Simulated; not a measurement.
Computed with an electronic-structure code on PBE0-D4/def2-TZVP structures; ΔE is electronic, products minus reactants. CCSD(T)/CBS adds triple-zeta CCSD(T) − MP2 to the extrapolated MP2 energy (def2 sets, frozen cores). DFT in def2-TZVPP. def2 core potentials past Kr. For Ga, Sn outer-core shells are correlated without core-valence functions, which leaves a few kJ/mol of doubt a bond. Scalar relativity is left out up to krypton. Each species was taken in one conformer, which may not be the lowest. Close contacts that the SMILES don't draw, and that count in the energies: Ga···S 2.53 Å in `S[PH][GaH2]`.

`[F][SnH2][PH]S` + `[F][GaH2]` → `[F][SnH2][F]` + `S[PH][GaH2]`  (redistribution)

`[F][SnH2][PH]S`:

Cartesian coordinates in Å:
```
F -1.212 -0.365 -2.265
Sn 0.028 -0.953 -0.912
P 0.667 1.155 0.273
S -0.674 1.014 1.913
H -0.873 -2.049 0.032
H 1.315 -1.654 -1.790
H 1.793 0.548 0.895
H -1.044 2.303 1.854
```

`[F][GaH2]`:

Cartesian coordinates in Å:
```
F -0.812 -0.026 1.417
Ga 0.063 0.002 -0.109
H -0.416 -1.072 -1.127
H 1.166 1.096 -0.180
```

`[F][SnH2][F]`:

Cartesian coordinates in Å:
```
F 1.598 -0.699 0.511
Sn -0.130 -0.081 -0.015
F 0.145 1.784 -0.315
H -1.140 -0.223 1.336
H -0.473 -0.781 -1.517
```

`S[PH][GaH2]`:

Z-matrix (Å, degrees):
```
Ga
P 1 2.348
S 1 2.525 2 53.5
H 1 1.559 2 118.6 3 88.9
H 1 1.561 2 113.8 3 -92.8
H 2 1.421 1 95.4 3 -88.1
H 3 1.344 1 98.6 2 -91.1
```

```json
{"species": "`[F][SnH2][PH]S`", "BLYP-D4 energy (Eh)": "-1056.14678"}
{"species": "`[F][GaH2]`", "BLYP-D4 energy (Eh)": "-2026.03346"}
{"species": "`[F][SnH2][F]`", "BLYP-D4 energy (Eh)": "-415.26566"}
{"species": "`S[PH][GaH2]`", "BLYP-D4 energy (Eh)": "-2666.90731"}
```

Question: Work out ΔE.

Answer: ΔE = (-415.26566) + (-2666.90731) − (-1056.14678) − (-2026.03346) = 0.00727 Eh = +19.1 kJ/mol. CCSD(T)/CBS gives +8.5 kJ/mol.

Largest T1 diagnostic among the species: 0.014.

At CCSD(T), def2-SVP lies +9.6 kJ/mol from the extrapolated value and def2-TZVPP +4.4 kJ/mol. Leaving LDA and LC-ωPBE aside and taking each functional with its dispersion term where it has one, the values, not all of them listed here, spread over 16.8 kJ/mol, from B97M-V to BHLYP-D4. LDA lies −8.7 kJ/mol from PBE without D4.

Wall times of runs on species here (4 to 8 atoms): BLYP-D4/def2-TZVPP single point (4 runs), 0.75 to 2.3 s each; BHLYP-D4/def2-TZVPP single point (4 runs), 0.95 to 2.7 s each; PBE0-D4/def2-TZVPP single point (4 runs), 0.95 to 2.5 s each; B97M-V/def2-TZVPP single point (4 runs), 2.3 to 4.1 s each; CCSD(T)/def2-TZVPP single point (4 runs), 5.5 to 42 s each; PBE0-D4/def2-TZVP vibrational analysis (4 runs), 9.5 to 48 s each. They ran on 2 to 4 threads of AMD EPYC 9R45 (where recorded). Some hosts were shared, and the program was a development build.
